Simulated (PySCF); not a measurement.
Mean polarisability (bohr³) of eight silicon and germanium compounds: PBE beside HF, computed with PySCF for isolated molecules in the bases named; differences from unrounded values. The eight are the first of their class met in an unordered collection, after screening for sound electronic states; none was chosen by its value. Each molecule has one DFT geometry for both levels.

```csv
molecule,basis,HF,PBE,difference
"C2H7FSi3, SMILES F[SiH2]C#C[SiH2][SiH3]",def2-TZVP,98.0,112.6,14.6
"CH₆O₃Si₂, SMILES O=CO[SiH2][SiH2]O",def2-TZVP,66.5,77.7,11.2
"CH₆Cl₂OSi₂, SMILES C[Si](Cl)(Cl)[SiH2]O",def2-TZVP,83.4,94.8,11.4
"Si(H)2(Br)(OEt) (C₂H₇BrOSi), SMILES CCO[SiH2]Br",def2-TZVP,67.3,75.6,8.4
"C2H5ClFNSi, SMILES C(=C\F)/[Si@@H](Cl)N",def2-TZVP,62.8,69.9,7.1
"C2H7F2NSi, SMILES N[SiH2]CC(F)F",def2-TZVP,53.9,61.4,7.4
"C3H4ClNSi, SMILES Cl[Si@H]1C=CC=N1",def2-TZVP,68.3,74.5,6.2
"C3H9GeN, SMILES [CH3][GeH]1[CH2]N[CH2]1",def2-TZVP,69.2,76.1,6.8
```

PBE lies below HF in 0 and above it in 8 of the eight; the mean signed difference is 9.1 and the largest 14.6 bohr³.
